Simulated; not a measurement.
Input (B3LYP-D3(BJ)/def2-TZVP):

Input:
```yaml
crystal:
  periodic: [false, false, false]
  atoms:
    - {symbol: C, position_ang: [-0.05316392, -0.04635286, -0.58158914]}
    - {symbol: O, position_ang: [-0.06242287, 0.00239196, 0.58918395]}
    - {symbol: H, position_ang: [0.81836650, 0.25898153, -1.22393672]}
basis:
  gaussian:
    orbitals: def2-TZVP
hamiltonian:
  xc: b3lyp
  dispersion: d3bj
magnetization: {spin_polarized: true, initial_magnetization: 1}
phonons: {temperatures: {t_min: 298.15, t_max: 298.15, t_step: 100}}
```

Output:

```
Functional definition: B3LYP
integrals: 0.01 GiB planned
375 factors; their error is unknown
mean field: 0.15 GiB planned
mean field evaluation 1: about -3097.1161 eV, gradient 2.6e1 eV
mean field evaluation 2: about -3090.8455 eV, gradient 4.9e1 eV
mean field evaluation 4: about -3099.4771 eV, gradient 1.2e0 eV
mean field evaluation 8: about -3099.4887 eV, gradient 2.6e-2 eV
mean field evaluation 16: about -3099.4887 eV, gradient 4.4e-5 eV
mean field -3099.48870343 eV, -113.9041089421 hartree, gradient 4.4e-5 eV, S^2 0.753416; 0 other end points of the search recorded, 0 dependent functions left out
the calculation of the forces begins
reference -3099.48887534 eV, -113.9041152599 hartree; 8, 7 occupied and 60, 61 virtual orbitals, 375 factors
these checks for a lower state are left out or cut short: stability, starts, cluster_reference, orbital_swaps, neighbouring_geometries, increment
integrals: 0.01 GiB planned
375 factors; their error is unknown
mean field: 0.15 GiB planned
mean field -3099.48863822 eV, -113.9041065456 hartree, gradient 1.9e-6 eV, S^2 0.753399; 0 other end points of the search recorded, 0 dependent functions left out
the calculation of the forces begins
reference -3099.48881009 eV, -113.9041128620 hartree; 8, 7 occupied and 60, 61 virtual orbitals, 375 factors
these checks for a lower state are left out or cut short: stability, starts, cluster_reference, orbital_swaps, neighbouring_geometries, increment
integrals: 0.01 GiB planned
375 factors; their error is unknown
mean field: 0.15 GiB planned
mean field evaluation 32: about -3099.4886 eV, gradient 2.0e-6 eV
mean field -3099.48862807 eV, -113.9041061728 hartree, gradient 2.0e-6 eV, S^2 0.753433; 0 other end points of the search recorded, 0 dependent functions left out
the calculation of the forces begins
reference -3099.48880003 eV, -113.9041124920 hartree; 8, 7 occupied and 60, 61 virtual orbitals, 375 factors
these checks for a lower state are left out or cut short: stability, starts, cluster_reference, orbital_swaps, neighbouring_geometries, increment
integrals: 0.01 GiB planned
375 factors; their error is unknown
mean field: 0.15 GiB planned
mean field -3099.48854757 eV, -113.9041032144 hartree, gradient 2.2e-6 eV, S^2 0.753419; 0 other end points of the search recorded, 0 dependent functions left out
the calculation of the forces begins
reference -3099.48871953 eV, -113.9041095339 hartree; 8, 7 occupied and 60, 61 virtual orbitals, 375 factors
these checks for a lower state are left out or cut short: stability, starts, cluster_reference, orbital_swaps, neighbouring_geometries, increment
integrals: 0.01 GiB planned
375 factors; their error is unknown
mean field: 0.15 GiB planned
mean field -3099.48854820 eV, -113.9041032377 hartree, gradient 2.1e-6 eV, S^2 0.753414; 0 other end points of the search recorded, 0 dependent functions left out
the calculation of the forces begins
reference -3099.48872007 eV, -113.9041095536 hartree; 8, 7 occupied and 60, 61 virtual orbitals, 375 factors
these checks for a lower state are left out or cut short: stability, starts, cluster_reference, orbital_swaps, neighbouring_geometries, increment
integrals: 0.01 GiB planned
375 factors; their error is unknown
mean field: 0.15 GiB planned
mean field -3099.48869164 eV, -113.9041085090 hartree, gradient 2.0e-6 eV, S^2 0.753420; 0 other end points of the search recorded, 0 dependent functions left out
the calculation of the forces begins
reference -3099.48886358 eV, -113.9041148276 hartree; 8, 7 occupied and 60, 61 virtual orbitals, 375 factors
these checks for a lower state are left out or cut short: stability, starts, cluster_reference, orbital_swaps, neighbouring_geometries, increment
integrals: 0.01 GiB planned
375 factors; their error is unknown
mean field: 0.15 GiB planned
mean field evaluation 64: about -3099.4887 eV, gradient 1.9e-6 eV
mean field -3099.48869459 eV, -113.9041086175 hartree, gradient 1.9e-6 eV, S^2 0.753412; 0 other end points of the search recorded, 0 dependent functions left out
the calculation of the forces begins
reference -3099.48886649 eV, -113.9041149345 hartree; 8, 7 occupied and 60, 61 virtual orbitals, 375 factors
these checks for a lower state are left out or cut short: stability, starts, cluster_reference, orbital_swaps, neighbouring_geometries, increment
integrals: 0.01 GiB planned
375 factors; their error is unknown
mean field: 0.15 GiB planned
mean field -3099.48855354 eV, -113.9041034338 hartree, gradient 2.0e-6 eV, S^2 0.753411; 0 other end points of the search recorded, 0 dependent functions left out
the calculation of the forces begins
reference -3099.48872542 eV, -113.9041097502 hartree; 8, 7 occupied and 60, 61 virtual orbitals, 375 factors
these checks for a lower state are left out or cut short: stability, starts, cluster_reference, orbital_swaps, neighbouring_geometries, increment
integrals: 0.01 GiB planned
375 factors; their error is unknown
mean field: 0.15 GiB planned
mean field -3099.48855187 eV, -113.9041033725 hartree, gradient 2.0e-6 eV, S^2 0.753422; 0 other end points of the search recorded, 0 dependent functions left out
the calculation of the forces begins
reference -3099.48872383 eV, -113.9041096917 hartree; 8, 7 occupied and 60, 61 virtual orbitals, 375 factors
these checks for a lower state are left out or cut short: stability, starts, cluster_reference, orbital_swaps, neighbouring_geometries, increment
integrals: 0.01 GiB planned
375 factors; their error is unknown
mean field: 0.15 GiB planned
mean field -3099.48864791 eV, -113.9041069018 hartree, gradient 2.0e-6 eV, S^2 0.753430; 0 other end points of the search recorded, 0 dependent functions left out
the calculation of the forces begins
reference -3099.48881984 eV, -113.9041132202 hartree; 8, 7 occupied and 60, 61 virtual orbitals, 375 factors
these checks for a lower state are left out or cut short: stability, starts, cluster_reference, orbital_swaps, neighbouring_geometries, increment
integrals: 0.01 GiB planned
375 factors; their error is unknown
mean field: 0.15 GiB planned
mean field -3099.48865510 eV, -113.9041071659 hartree, gradient 1.9e-6 eV, S^2 0.753403; 0 other end points of the search recorded, 0 dependent functions left out
the calculation of the forces begins
reference -3099.48882699 eV, -113.9041134831 hartree; 8, 7 occupied and 60, 61 virtual orbitals, 375 factors
these checks for a lower state are left out or cut short: stability, starts, cluster_reference, orbital_swaps, neighbouring_geometries, increment
integrals: 0.01 GiB planned
375 factors; their error is unknown
mean field: 0.15 GiB planned
mean field evaluation 96: about -3099.4842 eV, gradient 1.7e-1 eV
mean field -3099.48868540 eV, -113.9041082797 hartree, gradient 1.4e-6 eV, S^2 0.753419; 0 other end points of the search recorded, 0 dependent functions left out
the calculation of the forces begins
reference -3099.48885731 eV, -113.9041145972 hartree; 8, 7 occupied and 60, 61 virtual orbitals, 375 factors
these checks for a lower state are left out or cut short: stability, starts, cluster_reference, orbital_swaps, neighbouring_geometries, increment
integrals: 0.01 GiB planned
375 factors; their error is unknown
mean field: 0.15 GiB planned
mean field -3099.48868655 eV, -113.9041083217 hartree, gradient 2.0e-6 eV, S^2 0.753413; 0 other end points of the search recorded, 0 dependent functions left out
the calculation of the forces begins
reference -3099.48885847 eV, -113.9041146399 hartree; 8, 7 occupied and 60, 61 virtual orbitals, 375 factors
Total energy: -3099.52153983 eV, -113.9053156577 hartree
Atom 0 at    -0.053164    -0.046353    -0.581589 Å, force     0.001592     0.000643     0.000726 eV/Å
Atom 1 at    -0.062423     0.002392     0.589184 Å, force    -0.000130    -0.000122    -0.001609 eV/Å
Atom 2 at     0.818366     0.258982    -1.223937 Å, force    -0.001462    -0.000521     0.000882 eV/Å
Dipole moment:     0.189786     0.060588    -0.272016 e Å
Vibrations: 1107.57 1934.63 2642.88 cm⁻¹, zero-point energy 0.352430 eV
```
